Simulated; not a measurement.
Tl6+, configuration [Kr] 4d10 4f14 5s1 5p6 5d7 6s1 (not the ground configuration). All-electron calculation, scalar-relativistic Kohn-Sham, Wu-Cohen GGA, spin-polarised, spherical densities, finite nucleus; open shells are filled with parallel spins first (spin-orbit coupling, left out, can overturn this in heavy ions); Fermi nuclear charge, rms radius 5.4759 fm. Program: a radial shooting solver on a logarithmic mesh with Libxc functionals.

Local quantities along the radius. ELF = 1/(1 + alpha^2) is the electron localisation function; alpha = (tau - tau_W)/tau_unif compares the Pauli kinetic energy density with that of the uniform gas (summed over spins); s = |grad rho|/(2 (3 pi^2)^(1/3) rho^(4/3)) is the reduced gradient. tau is taken from the large components.

r (bohr)	ELF	alpha	s
0.0007164	1.000	0.02109	1.084
0.0009554	1.000	0.02236	0.9266
0.001285	0.999	0.02443	0.8045
0.001713	0.999	0.02756	0.7181
0.002285	0.999	0.03247	0.6584
0.003072	0.998	0.04070	0.6213
0.004098	0.997	0.05438	0.6069
0.005465	0.994	0.07929	0.6133
0.007289	0.984	0.1288	0.6405
0.0098	0.945	0.2410	0.6868
0.01307	0.803	0.4946	0.7290
0.01743	0.501	0.9971	0.6963
0.02344	0.334	1.413	0.4937
0.03126	0.469	1.063	0.3000
0.0417	0.700	0.6546	0.3073
0.05561	0.715	0.6310	0.4231
0.07477	0.449	1.108	0.4654
0.09972	0.384	1.267	0.2574
0.133	0.663	0.7126	0.2479
0.1788	0.638	0.7540	0.4498
0.2385	0.288	1.571	0.3737
0.3181	0.562	0.8835	0.1611
0.4243	0.712	0.6364	0.3686
0.5704	0.432	1.146	0.5917
0.7608	0.354	1.351	0.4379
1.015	0.622	0.7801	0.4902
1.364	0.529	0.9434	0.8272
1.82	0.338	1.401	1.392
2.427	0.225	1.857	2.809
3.237	0.096	3.071	7.742
4.352	0.009	10.51	34.74

On this mesh the ELF has minima near r = 0.023, 0.086, 0.24, 0.66 bohr, which separate the shells, and maxima near 0.048 (0.74), 0.15 (0.71), 0.42 (0.71), 1.0 (0.62).

Run time: the calculation behind this took 0.38 s of wall time on one thread (processor not recorded).
